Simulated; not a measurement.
One molecule, several partners

CH₃F (SMILES CF) beside different partners, each pair relaxed from a docking trial to one local arrangement, named by its closest contact against the van der Waals radii; a more strongly bound one may exist. Pairs that react, share a proton or have a doubtful reference are left out. Counterpoise interaction energies from the frozen fragments; negative means bound. Gas-phase electronic energies, without zero-point energy, by CCSD(T) at an estimated basis limit (MP2 extrapolated from triple and quadruple zeta, plus CCSD(T) − MP2 in triple zeta); the program, def2-TZVPPD and QZVPPD, frozen cores, on PBE0-D4/def2-TZVP (TZVPD for anions) structures. Extrapolation: Hartree–Fock as exp(−7.88 √X), correlation as X^−2.97.

| partner | closest contact, atom of CH₃F first (Å) | Hartree–Fock limit (kcal/mol) | interaction energy (kcal/mol) |
| --- | --- | --- | --- |
| Si₄H₁₀O (SMILES [SiH3][Si](O)([SiH3])[SiH3]) | F···Si 3.20 | 0.29 | -2.98 |
| HF | F···H 1.74 | -4.63 | ? |
| H₂ | F···H 2.58 | 0.03 | -0.59 |
| OH⁻ | H···O 1.83 | -11.83 | -13.56 |
| C₂H₇N (SMILES CNC) | H···N 2.46 | -0.34 | -3.18 |
| HCl | F···H 1.94 | -1.75 | -3.72 |

Q: What is the interaction energy with HF? (To be estimated.)

A: Computed: -5.89 kcal/mol. It counts from the two fragments frozen as in the pair.

The T1 diagnostic stays at or below 0.025.

For scale, one of the runs: CCSD(T)/def2-TZVPPD, 530 basis functions (an equivalent command: `dft run in.yaml --threads 4 --backend cuda`). Time: 44 s of wall clock on 4 CPU threads and a share of one NVIDIA H100; the host was shared. Peak host memory: 3 GiB.
